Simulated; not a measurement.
A set of 12 reactions (atomization), with CCSD(T)/CBS values in kJ/mol:

| reaction | ΔE |
| --- | --- |
| `NC1[Se]C1=O` → 2 C• + 3 H• + N• + O• + Se• | 3125.2 |
| `[SiH3]P[NH][GaH2]` → Ga• + 7 H• + N• + P• + Si• | 3073.6 |
| `C/C=N\[SiH2]C` → 3 C• + 9 H• + N• + Si• | 5278.5 |
| `[SiH3]C([SiH3])SS` → C• + 8 H• + 2 S• + 2 Si• | 4014.2 |
| `FCC1=C[SiH2]1` → 3 C• + F• + 5 H• + Si• | 3842.5 |
| `C[N]1[SiH2][SbH]1` → C• + 6 H• + N• + Sb• + Si• | 3140.7 |
| `C[C@H]1O[C@H](Cl)O1` → 3 C• + Cl• + 5 H• + 2 O• | 4337.7 |
| `CBC(N)[SiH3]` → B• + 2 C• + 10 H• + N• + Si• | 5311.6 |
| `O=C[CH](Cl)[GeH3]` → 2 C• + Cl• + Ge• + 5 H• + O• | 3484.9 |
| `C=C1O[SiH]1N` → 2 C• + 5 H• + N• + O• + Si• | 3928.7 |
| `[AlH2][PH][SiH]1C[SiH2]1` → Al• + C• + 8 H• + P• + 2 Si• | 3962.3 |
| `CC[Si](F)(CC)CC` → 6 C• + F• + 15 H• + Si• | 9107.9 |

Calculated with an electronic-structure code (gas phase, PBE0-D4/def2-TZVP geometries, no zero-point term in ΔE). CBS: MP2 limit from def2 TZ/QZ plus the TZ coupled-cluster correction, frozen cores. This one scheme is used for every species, atoms too. For atomizations the MP2-based limit and the directly extrapolated one differ by several kJ/mol either way, and by 10 to 25 for some Ge, Se and Sn compounds, so smaller differences from it don't rank the levels. DFT in def2-TZVPP. B3LYP here is the variant with VWN-RPA as its local correlation; programs differ in this. HSE06 is defined as in plane-wave codes. Open shells (•) are unrestricted, without spin–orbit coupling. Spin–orbit coupling would lower the free atoms: a little for Al, B, C, Cl, F, O, S, Si; clearly for Ga, Ge, Se. def2 core potentials past Kr. For Ga, Ge, Sb, Se outer-core shells are correlated without core-valence functions, so the limit isn't a true one: a few kJ/mol of doubt a bond, and 10 to 20 or more in all where bonds break to atoms. Scalar relativity is left out up to krypton. One conformer a species, not always the lowest.

Problem. Give the mean, mean absolute and largest difference (level minus CCSD(T)/CBS, kJ/mol) for: revPBE-D4, r2SCAN0-D4, BHLYP-D4, ωB97M-V, PBE-QIDH, PBE, revPBE, PBE0, B3LYP, HSE06, CCSD/def2-SVP, SCS-MP2/def2-TZVPP, CCSD/def2-TZVPP, MP2/def2-QZVPP. (Best estimate.)

Solution. The program gave:
| level | mean | mean absolute | largest |
| --- | --- | --- | --- |
| revPBE-D4 | -12.8 | 35.4 | 88.1 |
| r2SCAN0-D4 | -52.0 | 52.0 | -74.6 |
| BHLYP-D4 | -121.1 | 121.1 | -196.3 |
| ωB97M-V | 14.7 | 16.9 | 35.4 |
| PBE-QIDH | -29.9 | 29.9 | -59.6 |
| PBE | 58.5 | 72.2 | 181.2 |
| revPBE | -98.7 | 103.9 | -224.7 |
| PBE0 | -13.6 | 27.4 | -65.9 |
| B3LYP | -44.8 | 44.8 | -88.6 |
| HSE06 | -9.1 | 25.7 | -63.2 |
| CCSD/def2-SVP | -318.3 | 318.3 | -466.9 |
| SCS-MP2/def2-TZVPP | -74.4 | 74.4 | -132.5 |
| CCSD/def2-TZVPP | -189.3 | 189.3 | -294.2 |
| MP2/def2-QZVPP | 4.9 | 40.8 | 74.5 |

The largest T1 diagnostic in the set is 0.018, for Al• (customary mark 0.045).

CCSD(T)/CBS is a level of theory with its own doubt, and the functionals carry their triple-zeta basis error, so these figures describe this set and don't rank the functionals.

Wall-clock times of runs on species here (8 to 23 atoms): revPBE-D4/def2-TZVPP single point (12 runs), 1.4 to 15 s each on 4 to 5 threads, plus one NVIDIA H100 GPU for one of the runs; PBE0-D4/def2-TZVPP single point (12 runs), 2 to 15 s each on 4 to 5 threads, plus one NVIDIA H100 GPU for one of the runs; r2SCAN0-D4/def2-TZVPP single point (12 runs), 3.5 to 15 s each on 4 to 5 threads, plus one NVIDIA H100 GPU for one of the runs; wB97M-V/def2-TZVPP single point (12 runs), 7.5 to 21 s each on 4 to 5 threads, plus one NVIDIA H100 GPU for one of the runs; PBE0-D4/def2-TZVP relaxation (12 runs), 21 to 71 s each on 4 to 5 threads, plus one NVIDIA H100 GPU for one of the runs; CCSD(T)/def2-TZVPP single point (12 runs), 61 s to 16 min each on 4 to 5 threads, plus one NVIDIA H100 GPU for one of the runs. They ran on various AMD EPYC and Arm Neoverse processors. The hosts and some GPUs were shared with other jobs. The program was a development build.
